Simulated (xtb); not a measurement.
The aim was a calculation of Cl$_{2}$Ni (SMILES [Cl][Ni][Cl]), triplet, geometry from GFN2-xTB (such geometries of metal compounds can be far from the true shape) with GFN2-xTB with ALPB(water) run with xtb 6.7.1.

The xtb input:
```
$ xtb mol.xyz --gfn 2 --chrg 0 --uhf 2 --alpb water --json

# file mol.xyz
4

Ni    0.00000000    0.00000000    0.00000000
Ni    0.00000000    0.00000000    0.00000000
Cl    0.00000000    0.00000000    1.93482584
Cl   -0.00000000   -0.00000000   -1.93482584
```

The log (banner, timings and long lists left out):

```
   ID    Z sym.   atoms
    1   28 Ni     1, 2
    2   17 Cl     3, 4

           -------------------------------------------------
          |                Calculation Setup                |
           -------------------------------------------------

########################################################################
[ERROR] Program stopped due to fatal error
-3- Some atoms in the start geometry are *very* close
-2- XTB REFUSES TO CONTINUE WITH THIS CALCULATION!
-1- Found *very* short distance of  0.000E+00 for Ni1-Ni2
########################################################################
```

Diagnose this run.

The line of atom 1 was pasted twice. The program stops before any SCF cycle: `-1- Found *very* short distance of  0.000E+00 for Ni1-Ni2`. Mend: delete the second copy.
```diff
 # file mol.xyz
-4
+3
-Ni    0.00000000    0.00000000    0.00000000
```
The mended run converges to -13.89051 Eh.
